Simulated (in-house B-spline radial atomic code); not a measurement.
Orbital energies and mean radii along the 69-electron series, configuration [Xe] 4f14 5d1. The effective charge is n√(-2ε), a non-relativistic measure. Computed with an all-electron radial atomic-structure program (B-spline basis): Dirac-Hartree-Fock, average of the configuration, finite nuclei.

```json
{"ion": "Hf3+", "Z": "72", "energy of 5d3/2 (Eh)": "-1.1966", "mean radius of 5d3/2 (bohr)": "1.9226", "energy of 5p1/2 (Eh)": "-2.8016", "mean radius of 5p1/2 (bohr)": "1.2664", "effective charge of 5d3/2": "7.735"}
{"ion": "Ta4+", "Z": "73", "energy of 5d3/2 (Eh)": "-1.7443", "mean radius of 5d3/2 (bohr)": "1.7201", "energy of 5p1/2 (Eh)": "-3.5217", "mean radius of 5p1/2 (bohr)": "1.2085", "effective charge of 5d3/2": "9.3389"}
{"ion": "W5+", "Z": "74", "energy of 5d3/2 (Eh)": "-2.3505", "mean radius of 5d3/2 (bohr)": "1.5757", "energy of 5p1/2 (Eh)": "-4.3052", "mean radius of 5p1/2 (bohr)": "1.1558", "effective charge of 5d3/2": "10.841"}
{"ion": "Re6+", "Z": "75", "energy of 5d3/2 (Eh)": "-3.0117", "mean radius of 5d3/2 (bohr)": "1.4637", "energy of 5p1/2 (Eh)": "-5.148", "mean radius of 5p1/2 (bohr)": "1.1077", "effective charge of 5d3/2": "12.271"}
{"ion": "Os7+", "Z": "76", "energy of 5d3/2 (Eh)": "-3.7252", "mean radius of 5d3/2 (bohr)": "1.3725", "energy of 5p1/2 (Eh)": "-6.0477", "mean radius of 5p1/2 (bohr)": "1.0637", "effective charge of 5d3/2": "13.648"}
{"ion": "Ir8+", "Z": "77", "energy of 5d3/2 (Eh)": "-4.4894", "mean radius of 5d3/2 (bohr)": "1.2957", "energy of 5p1/2 (Eh)": "-7.0027", "mean radius of 5p1/2 (bohr)": "1.0234", "effective charge of 5d3/2": "14.982"}
{"ion": "Pt9+", "Z": "78", "energy of 5d3/2 (Eh)": "-5.303", "mean radius of 5d3/2 (bohr)": "1.2297", "energy of 5p1/2 (Eh)": "-8.012", "mean radius of 5p1/2 (bohr)": "0.98621", "effective charge of 5d3/2": "16.283"}
{"ion": "Au10+", "Z": "79", "energy of 5d3/2 (Eh)": "-6.1649", "mean radius of 5d3/2 (bohr)": "1.1718", "energy of 5p1/2 (Eh)": "-9.075", "mean radius of 5p1/2 (bohr)": "0.95182", "effective charge of 5d3/2": "17.557"}
{"ion": "Hg11+", "Z": "80", "energy of 5d3/2 (Eh)": "-7.0744", "mean radius of 5d3/2 (bohr)": "1.1204", "energy of 5p1/2 (Eh)": "-10.191", "mean radius of 5p1/2 (bohr)": "0.91989", "effective charge of 5d3/2": "18.807"}
{"ion": "Tl12+", "Z": "81", "energy of 5d3/2 (Eh)": "-8.0308", "mean radius of 5d3/2 (bohr)": "1.0744", "energy of 5p1/2 (Eh)": "-11.36", "mean radius of 5p1/2 (bohr)": "0.89013", "effective charge of 5d3/2": "20.038"}
{"ion": "Pb13+", "Z": "82", "energy of 5d3/2 (Eh)": "-9.0336", "mean radius of 5d3/2 (bohr)": "1.0327", "energy of 5p1/2 (Eh)": "-12.582", "mean radius of 5p1/2 (bohr)": "0.86232", "effective charge of 5d3/2": "21.253"}
{"ion": "Bi14+", "Z": "83", "energy of 5d3/2 (Eh)": "-10.082", "mean radius of 5d3/2 (bohr)": "0.9947", "energy of 5p1/2 (Eh)": "-13.857", "mean radius of 5p1/2 (bohr)": "0.83623", "effective charge of 5d3/2": "22.452"}
{"ion": "Po15+", "Z": "84", "energy of 5d3/2 (Eh)": "-11.176", "mean radius of 5d3/2 (bohr)": "0.95989", "energy of 5p1/2 (Eh)": "-15.184", "mean radius of 5p1/2 (bohr)": "0.81171", "effective charge of 5d3/2": "23.639"}
{"ion": "At16+", "Z": "85", "energy of 5d3/2 (Eh)": "-12.316", "mean radius of 5d3/2 (bohr)": "0.9278", "energy of 5p1/2 (Eh)": "-16.564", "mean radius of 5p1/2 (bohr)": "0.78859", "effective charge of 5d3/2": "24.815"}
{"ion": "Rn17+", "Z": "86", "energy of 5d3/2 (Eh)": "-13.5", "mean radius of 5d3/2 (bohr)": "0.89809", "energy of 5p1/2 (Eh)": "-17.997", "mean radius of 5p1/2 (bohr)": "0.76676", "effective charge of 5d3/2": "25.981"}
{"ion": "Fr18+", "Z": "87", "energy of 5d3/2 (Eh)": "-14.73", "mean radius of 5d3/2 (bohr)": "0.87047", "energy of 5p1/2 (Eh)": "-19.484", "mean radius of 5p1/2 (bohr)": "0.74608", "effective charge of 5d3/2": "27.138"}
```

Task: How does the screening of 5d3/2 change?

Result: Z less the effective charge goes from 64.27 at Z = 72 to 59.86 at Z = 87; as the effective charge is taken from the energy by the non-relativistic formula, relativistic binding enters this too.

Timing: 16 timed runs behind this needed 1.2 to 2.4 s of wall time each (median 1.6 s), on one thread (processor not recorded).
